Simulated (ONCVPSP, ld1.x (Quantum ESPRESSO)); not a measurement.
**Pseudopotentials across the periodic table**

Generated with ld1.x 7.5 (TM, RRKJ, ultrasoft, PAW), atompaw 4.2 or ONCVPSP 4.0.1. The cutoff is in Ry: for ld1.x and atompaw files where the sum of valence levels is converged to 10 mRy in a Bessel basis, for ONCV files where the hardest occupied wave has 1 mHa per electron of residual kinetic energy. The error is the largest all-electron minus pseudo excitation energy over each file’s own test configurations (ionisations up to +4, promotions, holes and added fractions of an electron), all of which were solved. The labels leave out finer settings (local radius, basis sizes, second energies), which also bear on the numbers. Spin-polarised tests are not counted. The rows are a selection from randomly drawn settings: files with unsolved tests, undetermined cutoffs or missed reference levels are left out.

A true bound ghost makes a file unfit for plane-wave use even where its test errors are small: the radial tests pick states by their node count and pass the ghost by.

| element | potential | cutoff (Ry) | largest error (meV) | bound ghosts |
| --- | --- | --- | --- | --- |
| B | ONCV, PBE, scalar-relativistic, rc 1.70/2.60/2.60 (spd), local smoothed, core correction yes, reference 2s2 2p1, qcut 2.3/4.4/2.8, projectors 2/2/2 | 62 | -84 | none |
| O | ONCV, LDA (Perdew-Zunger), scalar-relativistic, rc 0.80/1.80 (sp), local smoothed, core correction yes, reference 2s1.75 2p4.25, qcut 7/7.4, projectors 1/2 | 274 | +5170 | none |
| Sc | ONCV, PW91, scalar-relativistic, rc 1.40/1.20/1.65 (spd), local smoothed, core correction yes, reference 3s2 3p6 3d1, qcut 8.3/7.5/9.6, projectors 2/1/2 | 65 | +46 | none |
| Fe | TM semilocal, Wu–Cohen, scalar-relativistic, rc 1.70/2.15/1.15 (spd), local p, core correction no, reference 3d6 4s2 4p0 | 160 | -135 | none |
| Ga | ONCV, PW91, scalar-relativistic, rc 1.50/2.80/0.85 (spd), local d, core correction yes, reference 3d10 4s1.75 4p1.25, qcut 3.4/2.8/15, projectors 2/2/0 | 216 | -278 | s, p |
| Te | ONCV, LDA (Perdew-Zunger), scalar-relativistic, rc 1.00/1.15/1.35 (spd), local smoothed, core correction yes, reference 4s2 4p6 4d10 5s2 5p4, qcut 10.8/13/14, projectors 2/2/2 | 111 | -92 | none |
| Gd | ONCV, LDA (Perdew-Wang 92), scalar-relativistic, rc 2.20/2.25/2.62/0.80 (spdf), local smoothed, core correction yes, reference 4f7 5s2 5p6 5d1 6s1 6p1, qcut 4.2/5.8/6.2/18.8, projectors 2/2/2/2 | 315 | +10 | s, p |
| Pt | ONCV, LDA (Perdew-Wang 92), non-relativistic, rc 1.90/1.85/2.40 (spd), local smoothed, core correction yes, reference 5s2 5p6 5d9 6s0.5, qcut 8.2/8.8/7.1, projectors 2/2/2 | 35 | +4.5 | none |

Problem. Fill in the row for Br: ONCV, PW91, scalar-relativistic, rc 1.62/1.50/1.44 (spd), local smoothed, core correction yes, reference 4s2 4p5, qcut 4.6/5.7/6.6, projectors 2/2/2.

Solution. cutoff 32 Ry, largest error -20 meV, bound ghosts: d.

Problem. Fill in the row for Np: ONCV, LDA (Perdew-Zunger), non-relativistic, rc 3.10/3.20/3.65/1.10 (spdf), local smoothed, core correction no, reference 5f4 6s2 6p6 6d2 7s1, qcut 4.6/5.2/4.3/9.6, projectors 2/2/2/2.

Solution. cutoff 290 Ry, largest error -14 meV, bound ghosts: s, p.

Run times: 10 timed runs behind this took 1.6 to 7.5 s of wall time each (median 4.9 s), on one thread (processor not recorded).
